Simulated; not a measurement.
The numbers below are computed, except where a source is named.
Task: Isoelectronic series with 32 electrons, each ion in its NIST ground configuration. Code: a radial shooting solver on a logarithmic mesh with Libxc functionals. Model: Dirac Kohn-Sham, BLYP, spin-unpolarised, spherical densities, finite nucleus; open shells are shared between the two j in proportion to 2j + 1; Fermi nuclear charge, rms radius of each element as measured or else 0.836 A^(1/3) + 0.57 fm. Total energies (hartree) and mean radii <r> (bohr):

ion        configuration  E (hartree)   4p3/2   4p1/2   4s1/2   3d5/2
Ge     [Ar] 3d10 4s2 4p2  -2099.32205   2.936   2.873   2.109  0.7394
Rb5+   [Ar] 3d10 4s2 4p2  -2974.80958   1.477   1.454   1.331  0.5227
Mo10+  [Ar] 3d10 4s2 4p2  -4019.02741   1.070   1.051   1.003  0.4115
Ag15+  [Ar] 3d10 4s2 4p2  -5235.06970  0.8503  0.8331  0.8109  0.3411
Te20+  [Ar] 3d10 4s2 4p2  -6627.29615  0.7088  0.6918  0.6816  0.2919
La25+  [Ar] 3d10 4s2 4p2   -8201.1298  0.6087  0.5915  0.5877  0.2554
Sm30+  [Ar] 3d10 4s2 4p2   -9963.0730  0.5337  0.5160  0.5158  0.2271
Hf40+  [Ar] 3d10 4s2 4p2  -14084.1797  0.4281  0.4088  0.4123  0.1859
Ir45+  [Ar] 3d10 4s2 4p2  -16463.9806  0.3894  0.3690  0.3734  0.1705
Pb50+  [Ar] 3d10 4s2 4p2  -19073.8633  0.3569  0.3354  0.3404  0.1574
Fr55+  [Ar] 3d10 4s2 4p2  -21930.0990  0.3292  0.3064  0.3118  0.1461
U60+   [Ar] 3d10 4s2 4p2  -25053.0714  0.3053  0.2811  0.2868  0.1364
Bk65+  [Ar] 3d10 4s2 4p2  -28469.2504  0.2844  0.2587  0.2645  0.1278

Estimate the row of Ho35+ ([Ar] 3d10 4s2 4p2).

Result: E (hartree) -11920.9821; 4p3/2 0.4752; 4p1/2 0.4567; 4s1/2 0.4588; 3d5/2 0.2044.

Run times: 14 timed runs behind this took 0.11 to 0.16 s of wall time each (median 0.12 s), on one thread (processor not recorded).
